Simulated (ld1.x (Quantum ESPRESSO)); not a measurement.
## Pseudopotential generation for Pb: RRKJ, PBE, scalar-relativistic.

ld1.x (Quantum ESPRESSO) 7.5 was run on this input:

```
&input
   title='Pb', zed=82., rel=1, dft='PBE', iswitch=3,
   config='[Xe] 4f14 5d10 6s2 6p2 6d-2',
   nld=3, rlderiv=2.40, eminld=-3.0, emaxld=5.0, deld=0.02
 /
 &inputp
   pseudotype=2, tm=.false., rho0=0.005, lloc=2,
   nlcc=.true.,
   file_pseudopw='Pb.UPF', file_wfcaegen='ae.wfc', file_wfcncgen='nc.wfc', file_beta='beta', file_chi='chi'
 /
3
6S  1  0   2.00   0.00  1.55  1.55  0.0
6P  2  1   2.00   0.00  2.10  2.10  0.0
6D  3  2  -2.00   0.05  2.20  2.20  0.0
 &test
   configts(1)='6s2 6p2'
 /
```

Command:

```bash
ld1.x < Pb.in > Pb.out
```

Output (shortened: banner, matrices, multipoles, cross overlaps and the repeated all-electron block are left out):

```
[... start of the log left out ...]
     s(3P/3P) =  1.000000  <r> =   0.1765  <r2> =    0.0361  r(max) =   0.1622
     s(4S/4S) =  1.000000  <r> =   0.3842  <r2> =    0.1665  r(max) =   0.3609
     s(4P/4P) =  1.000000  <r> =   0.4100  <r2> =    0.1909  r(max) =   0.3842
     s(3D/3D) =  1.000000  <r> =   0.1599  <r2> =    0.0299  r(max) =   0.1311
     s(5S/5S) =  1.000000  <r> =   0.8534  <r2> =    0.8160  r(max) =   0.7932
     s(5P/5P) =  1.000000  <r> =   0.9771  <r2> =    1.0769  r(max) =   0.8766
     s(4D/4D) =  1.000000  <r> =   0.4310  <r2> =    0.2143  r(max) =   0.3890
     s(4F/4F) =  1.000000  <r> =   0.4539  <r2> =    0.2467  r(max) =   0.3520
     s(5D/5D) =  1.000000  <r> =   1.3050  <r2> =    1.9863  r(max) =   1.0707
     s(6S/6S) =  1.000000  <r> =   2.3105  <r2> =    6.0709  r(max) =   1.9509
     s(6P/6P) =  1.000000  <r> =   3.3779  <r2> =   13.3649  r(max) =   2.6665

     ------------------------ End of All-electron run ------------------------

     --------------------- Generating NC pseudopotential ---------------------

      Generating local pot.: lloc=2, matching radius rcloc =   2.2000

      Computing core charge for nlcc:

       r > 1.90 : true rho core
       r < 1.90 : rho core = a sin(br)/r    a=   3.70  b=   1.41

      Integrated core pseudo-charge :   6.58
     Message from routine compute phi:
     negative determinant

      ld=   0.930173 f2ae  2.035304 faenor  0.148241
           0        1282        1281   98.818096677748585

 %%%%%%%%%%%%%%%%%%%%%%%%%%%%%%%%%%%%%%%%%%%%%%%%%%%%%%%%%%%%%%%%%%%%%%%%%%%%%%
     Error in routine compute_chi (1):
     n is too large
 %%%%%%%%%%%%%%%%%%%%%%%%%%%%%%%%%%%%%%%%%%%%%%%%%%%%%%%%%%%%%%%%%%%%%%%%%%%%%%

     stopping ...
```

The run stopped because the Bessel-function wave could not be built (negative determinant in compute_phi), and the routine for χ then failed on it.

The run took about 0.81 s on one core of a shared server CPU.
